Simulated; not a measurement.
Consider the redistribution: `[OH][Al]([F])[ZnH]` + `O[SiH2][SiH2]O[SiH3]` → `[OH][Al]([F])[O][SiH3]` + `O[SiH2][SiH2][ZnH]`.

Computed with an electronic-structure code on PBE0-D4/def2-TZVP structures; ΔE is electronic, products minus reactants. CCSD(T)/CBS is the MP2 limit (def2-TZVPP, def2-QZVPP) plus CCSD(T) − MP2 in def2-TZVPP, frozen cores. Functionals use def2-TZVPP. Scalar relativity is left out up to krypton. One conformer a species, not always the lowest.

`[OH][Al]([F])[ZnH]`:

Cartesian coordinates in Å:
```
O 1.227 0.009 1.322
Al -0.211 -0.242 0.463
F -1.459 -0.995 1.255
Zn -0.404 0.505 -1.893
H 1.370 -0.253 2.231
H -0.522 0.977 -3.378
```

`O[SiH2][SiH2]O[SiH3]`:

Cartesian coordinates in Å:
```
O 0.401 2.187 -0.538
Si -1.068 1.632 -0.014
Si -0.830 -0.363 1.214
O 0.039 -1.455 0.335
Si 1.326 -1.626 -0.650
H 0.884 1.626 -1.147
H -1.635 2.708 0.838
H -1.995 1.399 -1.162
H -0.128 -0.114 2.505
H -2.151 -0.978 1.518
H 1.364 -0.504 -1.636
H 1.200 -2.904 -1.389
H 2.592 -1.606 0.125
```

`[OH][Al]([F])[O][SiH3]`:

```xyz
9

O     0.164    2.240    1.687
Al   -0.468    0.739    1.277
F    -1.589    0.098    2.285
O    -0.005   -0.101   -0.089
Si    0.215   -1.169   -1.296
H     0.822    2.689    1.159
H     0.455   -2.529   -0.744
H    -0.986   -1.204   -2.170
H     1.392   -0.763   -2.108
```

`O[SiH2][SiH2][ZnH]`:

Cartesian coordinates in Å:
```
O 1.438 1.055 1.386
Si 0.024 1.326 0.565
Si -1.018 -0.653 -0.137
Zn 0.375 -2.076 -1.434
H 2.175 0.694 0.892
H -0.827 2.086 1.515
H 0.267 2.178 -0.639
H -1.531 -1.378 1.065
H -2.215 -0.243 -0.935
H 1.311 -2.989 -2.278
```

CCSD(T)/CBS gives -50.9 kJ/mol.

Q: Another level gave -48.0 kJ/mol. Which?
A. CCSD(T)/def2-TZVPP
B. r2SCANh/def2-TZVPP
C. LDA (SPW92)/def2-TZVPP
D. BHLYP-D4/def2-TZVPP

A: C. LDA (SPW92) -48.0, r2SCANh -58.0, BHLYP-D4 -43.6, CCSD(T)/def2-TZVPP -52.5 kJ/mol.

Largest T1 diagnostic among the species: 0.015.

At CCSD(T), def2-SVP lies −17.1 kJ/mol from the extrapolated value and def2-TZVPP −1.6 kJ/mol. The D4 term adds +3.5 kJ/mol with B3LYP and +2.1 kJ/mol with PBE0; it sums over pairs of atoms, weighted by their polarisabilities, and B3LYP, whose exchange is more repulsive, gets the larger term. Leaving LDA and LC-ωPBE aside and taking each functional with its dispersion term where it has one, the values, not all of them listed here, spread over 14.6 kJ/mol, from r2SCAN-D4 to BLYP-D4.

B3LYP here is the variant with VWN-RPA as its local correlation; programs differ in this.

Wall-clock times of runs on species here (6 to 13 atoms): BLYP-D4/def2-TZVPP single point (4 runs), 1.4 to 3.3 s each on 2 to 4 threads; PBE0-D4/def2-TZVPP single point (4 runs), 2.1 to 7 s each on 2 to 4 threads; CCSD(T)/def2-SVP single point (2 runs), 2.9 to 8 s each on 4 threads; r2SCAN-D4/def2-TZVPP single point (4 runs), 3 to 7.5 s each on 2 to 4 threads; PBE0-D4/def2-TZVP relaxation (4 runs), 45 s to 3.7 min each on 2 to 4 threads; CCSD(T)/def2-TZVPP single point (2 runs), 84 s to 6 min each on 4 threads. They ran on Arm Neoverse V1 or Arm Neoverse V2. The hosts were shared with other jobs. The program was a development build.
